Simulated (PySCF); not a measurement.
Unknowns

Computational details: geometry: PBE0-D3(BJ)/def2-SVP, couplings computed with B3LYP/pcJ-1, shielding tensors at PBE0/pcSseg-1 (GIAO), in PySCF 2.14 (in vacuum, a single conformation, relativity neglected, averaged over atoms made equivalent by symmetry, fast rotation or ring inversion).

References, each an isolated molecule treated in the same way: $^{1}$H (σ = 31.27 ppm), $^{13}$C (σ = 184.41 ppm) against TMS. Multiplet labels drop J under 1 Hz and among equivalent protons, and merge close values. Unscaled 3J(H,H) run several per cent high. Splittings of carbon signals by F and P are missing where no couplings were computed. Where no couplings were computed, multiplicities follow the n + 1 count of equivalent neighbours, and m marks all less simple cases (inequivalent or close neighbours, rings, F or P nearby). Shifts are as computed. Against solution values, carbons near 30 ppm lie about +2 ppm off and those near 130 ppm about +5 ppm. Of 1313 compounds with measured shifts, 239 miss one by over three times the rms of a fit or turn the order of signals round; such compounds aren't used in these exercises. OH and NH positions are gas-phase values without hydrogen bonding to other molecules.

**Question.** C₉H₇P. $^{1}$H NMR (400 MHz, computed): δ 9.64 (m, 1H), 8.68 (m, 1H), 8.50 (m, 1H), 8.02 (d, 1H), 7.93 (m, 1H), 7.76 (m, 1H), 7.72 (m, 1H). $^{13}$C{$^{1}$H} NMR (computed): δ 170.8 (CH), 152.7 (CH), 141.4 (CH), 139.6 (C), 136.8 (C), 136.5 (CH), 134.1 (CH), 132.6 (CH), 132.5 (CH). Give a structure.

**Answer.** isophosphinoline (c1ccc2cpccc2c1). 9 carbon signals for 9 carbons: no two carbons are equivalent. Carbon types of the structure: 2 × C, 7 × CH, which accounts for all hydrogens. δC 170.8, 152.7, 141.4, 136.5, 134.1, 132.6, 132.5: aromatic CH. δC 139.6, 136.8: ring-fusion aromatic carbon. δH 9.64, 8.68, 8.50, 8.02, 7.93, 7.76, 7.72: hydrogen on an aromatic CH; aromatic region.

The shifts were computed for this structure.

**Question.** C₁₂H₂₀. $^{1}$H NMR (600 MHz, computed): δ 1.67 (m, 3H), 1.62 (m, 3H), 1.56 (m, 3H), 1.33 (m, 6H), 0.92 (m, 2H), 0.84 (m, 3H). $^{13}$C{$^{1}$H} NMR (computed): δ 44.2 (CH2), 39.9 (CH2), 39.8 (CH2), 31.7 (C), 30.9 (CH), 8.2 (CH3). What is it?

**Answer.** `InChI=1S/C12H20/c1-2-12-6-9-3-10(7-12)5-11(4-9)8-12/h9-11H,2-8H2,1H3/t9-,10+,11-,12+`. The formula gives 3 degrees of unsaturation (3 rings in the answer). 6 carbon signals for 12 carbons: some carbons are equivalent by symmetry or fast rotation. Carbon types of the structure: 1 × C, 3 × CH, 7 × CH2, 1 × CH3, which accounts for all hydrogens. δC 44.2, 39.9: sp3 CH2 in a ring; saturated and bonded to C and H only. δC 31.7: quaternary sp3 carbon in a ring; aliphatic region, no heteroatom directly attached. δH 1.67: hydrogen on an sp3 CH in a ring; far from electronegative atoms and π systems. δH 0.92: hydrogen on an sp3 CH2; far from electronegative atoms and π systems.

The shifts were computed for this structure.

**Question.** C₂H₃N₃. $^{1}$H NMR (400 MHz, computed): δ 10.72 (br s, 1H), 7.79 (d, J = 1.3 Hz, 1H), 7.60 (d, J = 1.3 Hz, 1H). $^{13}$C{$^{1}$H} NMR (computed): δ 136.1 (CH), 124.1 (CH). Give a structure.

**Answer.** SMILES [nH]1ccnn1. The formula gives 3 degrees of unsaturation (1 ring in the answer). 2 carbon signals for 2 carbons: no two carbons are equivalent. Carbon types of the structure: 2 × CH, leaving 1 H on heteroatoms. δC 136.1, 124.1: aromatic CH next to a ring nitrogen. δH 10.72: hydrogen on a pyrrole-type ring nitrogen; exchangeable, gas-phase position. δH 7.79, 7.60: hydrogen on an aromatic CH next to a ring nitrogen; it sits in the deshielding region of the aromatic ring current.

The shifts were computed for this structure.

Wall times: B3LYP/pcJ-1 indirect spin-spin coupling (8 atoms), 15 s on one thread; PBE0/pcSseg-1 NMR shielding (3 runs, 8 to 32 atoms), 6.3 to 76 s each on 1 to 2 threads. They ran on various Arm Neoverse and Intel Xeon processors. The times give a sense of scale, and aren't a controlled comparison. The hosts were shared, so the times are rough.
